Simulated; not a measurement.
Species: Po+. Configuration: [Hg] 6p(up 1.5, down 1.5) (fractional occupations, a model configuration).

Calculated with a radial shooting solver on a logarithmic mesh with Libxc functionals: scalar-relativistic Kohn-Sham, PBE, spin-polarised, spherical densities, point nucleus.

Energy parts (eV):
part                       energy
total                  -603885.34
kinetic                 687798.35
electron-nucleus      -1511002.60
Hartree                 230272.58
exchange-correlation    -10953.67

Orbitals (lengths in bohr, moments of r in powers of bohr; r(max) is where P^2 peaks):
| orbital | occ. | eigenvalue (eV) | r(max) |
|---|---|---|---|
| 1s | 2 | -93299.22 | 0.009470 |
| 2s | 2 | -16845.59 | 0.05522 |
| 2p | 6 | -14365.80 | 0.04622 |
| 3s | 2 | -4094.954 | 0.1558 |
| 3p | 6 | -3389.236 | 0.1565 |
| 3d | 10 | -2692.743 | 0.1275 |
| 4s | 2 | -958.9904 | 0.3495 |
| 4p | 6 | -727.8948 | 0.3697 |
| 4d | 10 | -467.5297 | 0.3748 |
| 4f | 14 | -181.7292 | 0.3346 |
| 5s | 2 | -180.4878 | 0.7529 |
| 5p | 6 | -114.7632 | 0.8395 |
| 5d | 10 | -41.7688 | 0.9972 |
| 6s | 2 | -24.9824 | 1.775 |
| 6p | 3 | -12.9702 | 2.235 |

The highest occupied level is 6p at -12.970 eV. The density falls to 0.001 e/bohr^3 at r = 4.36 bohr.

Run time: the run behind this took 0.41 s of wall time on one thread (processor not recorded).
